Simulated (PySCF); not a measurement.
The gradient vanishes at this geometry of C2H4FSi (charge -1) (point group C1).

```xyz
8

F     -1.6175    -0.9144    -0.7580
C      0.0210     0.8616    -0.1575
Si     1.3608    -0.4861    -0.7980
C     -0.4284    -0.5545    -0.0121
H     -0.4289     1.3876    -1.0178
H      0.0705     1.5018     0.7437
H      2.0139    -0.7601     0.5980
H     -0.5746    -0.9241     1.0188
```
Charge -1, spin multiplicity 1.

**Question.** A frequency calculation with PBE-D3(BJ)/def2-SVPD, restricted, density fitting (PySCF) follows. What does it show?

**Answer.** Minimum. Modes (cm⁻¹): 231, 362, 476, 530, 587, 692, 766, 811, 854, 892, 1045, 1090 (the lowest ones). Grid noise in these wavenumbers is a few cm⁻¹. Another start of this set ends 40.8 kcal/mol lower at this level (C/C=[Si-]\F; Cs).
